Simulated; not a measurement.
Question: The curium ion Cm3+, configuration [Hg] 5f7 6p5 6f1 (not the ground configuration). Method: scalar-relativistic Kohn-Sham, Wu-Cohen GGA, spin-polarised, spherical densities, point nucleus; open shells are filled with parallel spins first (spin-orbit coupling, left out, can overturn this in heavy ions); computed with a radial shooting solver on a logarithmic mesh with Libxc functionals. Some entries of the table are withheld. Estimate them.

orbital  occ.  eigenvalue (hartree)  <r> (bohr)  r(max) (bohr)
1s up       1             -4740.935     0.01278       0.007487
1s down     1             -4740.933     0.01278       0.007487
2s up       1             -902.1571     0.05363        0.04512
2s down     1             -902.1552     0.05363        0.04512
2p up       3             -737.0583     0.05065        0.03909
2p down     3             -737.0560     0.05065        0.03909
3s up       1             -231.8386      0.1385         0.1281
3s down     1             -231.8059      0.1385         0.1281
3p up       3             -186.5186      0.1439         0.1321
3p down     3             -186.4843      0.1439         0.1321
3d up       5             -149.9814      0.1312         0.1082
3d down     5             -149.9541      0.1312         0.1082
4s up       1             -61.48121      0.2986         0.2846
4s down     1             -61.45854      0.2986         0.2846
4p up       3             -46.71612      0.3238         0.3065
4p down     3             -46.69655      0.3238         0.3066
4d up       5             -32.82544      0.3352         0.3092
4d down     5             -32.80384      0.3351         0.3092
4f up       7             -18.42985      0.3276         0.2662
4f down     7             -18.39722      0.3274         0.2663
5s up       1             -14.93579      0.6135         0.5851
5s down     1             -14.83039      0.6118         0.5841
5p up       3             -10.28730      0.6934         0.6530
5p down     3             -10.15207      0.6910         0.6514
5d up       5              -5.65341      0.8058         0.7326
5d down     5              -5.49133      0.8026         0.7298
6s up       1              -3.25932       1.325          1.226
6s down     1              -3.08747       1.336          1.229
6p up       3                   (1)       1.609          1.461
6p down     2                   (2)       1.636          1.474
5f up       7                   (3)       1.165         0.9169
5f down     0                   (4)       1.184         0.9126
6f up       1              -0.43271       4.452          4.085

Answer: 
(1) 6p up eigenvalue (hartree): -2.10354
(2) 6p down eigenvalue (hartree): -1.96056
(3) 5f up eigenvalue (hartree): -1.44515
(4) 5f down eigenvalue (hartree): -1.27136

Cost: the run behind this took 0.38 s on one thread of Arm Neoverse V2. The host was shared with other jobs.
